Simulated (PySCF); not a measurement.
In2(mu-F)2(F)4 (F6In2), SMILES [F][In]([F])[F].[F][In]([F])[F] (of the two monomers; the molecule is their bridged dimer), neutral, multiplicity 1.

The structure is a stationary point at B3LYP-D3(BJ)/def2-SVP. The isomer is the one that the SMILES or the coordinates give; other isomers of the formula were not compared. The def2 effective core potentials stand for the cores of In; spin–orbit coupling is left out.

Computed with r2SCAN/def2-TZVP (PySCF).

Symmetry labels are those of the subgroup D2h that the program uses (full group D2h).

List the valence orbital energies around the gap with their symmetry. (The exact figures need the calculation; the answer reports its results.)


```tsv
orbital	symmetry	energy (eV)
HOMO−7	B3u	-10.11
HOMO−6	B2g	-10.00
HOMO−5	Ag	-9.89
HOMO−4	Au	-9.84
HOMO−3	B1g	-9.84
HOMO−2	B2u	-9.83
HOMO−1	B1u	-9.83
HOMO	B3g	-9.82
LUMO	Ag	-4.57
LUMO+1	B1u	-3.60
LUMO+2	B3u	-1.38
LUMO+3	B2g	-0.32
```
